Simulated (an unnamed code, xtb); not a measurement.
System: C$_{3}$H$_{9}$Ga, net charge 0, singlet state. SMILES: [CH3][Ga]([CH3])[CH3]

Atoms: C1, Ga2, C3, C4, H5, H6, H7, H8, H9, H10, H11, H12, H13. Bonds: C1-Ga2, C1-H5, C1-H6, C1-H7, Ga2-C3, Ga2-C4, C3-H8, C3-H9, C3-H10, C4-H11, C4-H12, C4-H13.

Optimised bond lengths (Å) and angles (degrees) at several levels: GFN-FF with xtb; GFN1-xTB with xtb; GFN2-xTB with xtb; SVWN5/def2-TZVP with the unnamed code; B3LYP-D3(BJ)/def2-TZVP with the unnamed code; PBE0/def2-TZVP with the unnamed code; wB97X-V/def2-TZVP with the unnamed code.

```tsv
coordinate	GFN-FF	GFN1-xTB	GFN2-xTB	SVWN5/def2-TZVP	B3LYP-D3(BJ)/def2-TZVP	PBE0/def2-TZVP	wB97X-V/def2-TZVP
C1-Ga2	1.979	2.041	2.046	?	1.989	1.977	1.975
C1-H5	1.087	1.097	1.094	?	1.093	1.094	1.096
C1-H6	1.087	1.095	1.093	?	1.090	1.091	1.093
Ga2-C3	1.979	2.041	2.046	?	1.989	1.977	1.975
Ga2-C1-H5	110.4	111.5	111.0	?	110.1	110.2	110.3
Ga2-C1-H6	110.5	114.0	111.6	?	112.7	112.9	113.0
H5-C1-H6	108.5	106.7	108.0	?	108.5	108.4	108.2
H5-C1-H7	108.5	106.1	107.1	?	106.8	106.6	106.5
```

Task: What belongs in the gaps?

Result: 
- C1-Ga2, SVWN5/def2-TZVP: 1.950
- C1-H5, SVWN5/def2-TZVP: 1.103
- C1-H6, SVWN5/def2-TZVP: 1.099
- Ga2-C3, SVWN5/def2-TZVP: 1.950
- Ga2-C1-H5, SVWN5/def2-TZVP: 110.0
- Ga2-C1-H6, SVWN5/def2-TZVP: 113.2
- H5-C1-H6, SVWN5/def2-TZVP: 108.6
- H5-C1-H7, SVWN5/def2-TZVP: 106.3
